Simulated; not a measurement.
Reactions of C3H11BSi, SMILES `C[SiH2]B(C)C`.

Calculated with an electronic-structure code (gas phase, PBE0-D4/def2-TZVP geometries, no zero-point term in ΔE). CCSD(T)/CBS is the MP2 limit (def2-TZVPP, def2-QZVPP) plus CCSD(T) − MP2 in def2-TZVPP, frozen cores. This one scheme is used for every species. Scalar relativity is left out up to krypton. One conformer a species, not always the lowest.

Task: Order these by ΔE at CCSD(T)/CBS, lowest first. (Best estimate.)
A. `C[SiH2]B(C)C` → `BC[SiH2]CC`
B. `C[SiH2]B(C)C` + `SBCl` → `C[SiH2]BS` + `CB(C)Cl`
C. `C[SiH2]B(C)C` + `[BH2][Zn][NH2]` → `BB(C)C` + `C[SiH2][Zn][NH2]`
D. `C[SiH2]B(C)C` → `CB(C)C` + `[SiH2]`
E. `C[SiH2]B(C)C` + `O=CO` → `CB(C)OC=O` + `C[SiH3]`
F. `C[SiH2]B(C)C` + difluoromethane → `C[SiH2]C(F)F` + `CBC`
G. `C[SiH2]B(C)C` + `C=O` → `CB(C)C=O` + `C[SiH3]`

Result: E (-135.0 kJ/mol), C (-47.6 kJ/mol), B (-35.4 kJ/mol), G (-25.4 kJ/mol), F (+7.6 kJ/mol), A (+22.8 kJ/mol), D (+205.5 kJ/mol).

Largest T1 diagnostic: 0.016, for `O=CO`.

Wall-clock times of runs on species here: PBE0-D4/def2-TZVP vibrational analysis (15 runs), 0.9 s to 4.9 min each. They ran on 2 to 4 threads of various AMD EPYC, Arm Neoverse and Intel Xeon processors (where recorded). Some shared hosts; development build.
